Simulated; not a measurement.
The gradient vanishes at this geometry of [TeCl3]+ (point group C3v).

```xyz
4

Te     0.1364     0.6701     0.4125
Cl     1.9060    -0.4111    -0.4780
Cl    -0.8578    -1.0527     1.4786
Cl    -1.1847     0.7938    -1.4131
```
Charge +1, spin multiplicity 1.

Minimum or saddle, according to PBE0/def2-TZVP with def2 ECPs, restricted as run?

Minimum. Modes (cm⁻¹): 135, 135, 165, 416, 416, 427.
